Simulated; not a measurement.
The numbers below are computed, except where a source is named.
Effect of the nuclear size on neutral darmstadtium, [Rn] 5f14 6d9 7s1. Level of theory: Dirac Kohn-Sham, PBE, spin-unpolarised, spherical densities, finite nucleus; open shells fill j = l - 1/2 first; Fermi nuclear charge, rms radius 6.05 fm (a radial shooting solver on a logarithmic mesh with Libxc functionals). The rms radius is varied about that value; shifts are against it.

[
 {"rms radius (fm)": "5.3138", "total energy shift (eV)": "-506", "density at nucleus (e/bohr^3)": "3.273e+07", "1s1/2 shift (meV)": "-182000", "2s1/2 shift (meV)": "-37900", "6s1/2 shift (meV)": "-182", "6p1/2 shift (meV)": "-24.3", "7s1/2 shift (meV)": "-18.9", "6d5/2 shift (meV)": "3.41", "7p1/2 (empty) shift (meV)": "-0.646"},
 {"rms radius (fm)": "5.6649", "total energy shift (eV)": "-267", "density at nucleus (e/bohr^3)": "3.093e+07", "1s1/2 shift (meV)": "-95900", "2s1/2 shift (meV)": "-20000", "6s1/2 shift (meV)": "-95.9", "6p1/2 shift (meV)": "-12.8", "7s1/2 shift (meV)": "-9.93", "6d5/2 shift (meV)": "1.80", "7p1/2 (empty) shift (meV)": "-0.341"},
 {"rms radius (fm)": "6.0522", "total energy shift (eV)": "0", "density at nucleus (e/bohr^3)": "2.917e+07", "1s1/2 shift (meV)": "0.000", "2s1/2 shift (meV)": "0.000", "6s1/2 shift (meV)": "0.000", "6p1/2 shift (meV)": "0.000", "7s1/2 shift (meV)": "0.000", "6d5/2 shift (meV)": "0.000", "7p1/2 (empty) shift (meV)": "0.000"},
 {"rms radius (fm)": "6.5424", "total energy shift (eV)": "341", "density at nucleus (e/bohr^3)": "2.723e+07", "1s1/2 shift (meV)": "123000", "2s1/2 shift (meV)": "25400", "6s1/2 shift (meV)": "122", "6p1/2 shift (meV)": "16.5", "7s1/2 shift (meV)": "12.7", "6d5/2 shift (meV)": "-2.30", "7p1/2 (empty) shift (meV)": "0.439"},
 {"rms radius (fm)": "7.0508", "total energy shift (eV)": "697", "density at nucleus (e/bohr^3)": "2.548e+07", "1s1/2 shift (meV)": "251000", "2s1/2 shift (meV)": "52000", "6s1/2 shift (meV)": "250", "6p1/2 shift (meV)": "33.8", "7s1/2 shift (meV)": "25.9", "6d5/2 shift (meV)": "-4.70", "7p1/2 (empty) shift (meV)": "0.902"}
]

Slopes of the eigenvalues against <r^2> in GHz/fm^2, as finite differences over the two radii next to the reference (eigenvalue slopes, not the field-shift constants of lines): 1s1/2 4930000, 2s1/2 1020000, 6s1/2 4920, 6p1/2 661, 7s1/2 510, 6d5/2 -92.4, 7p1/2 (empty) 17.6.

Run times: 5 timed runs behind this took 0.17 to 0.18 s of wall time each (median 0.17 s), on one thread (processor not recorded).
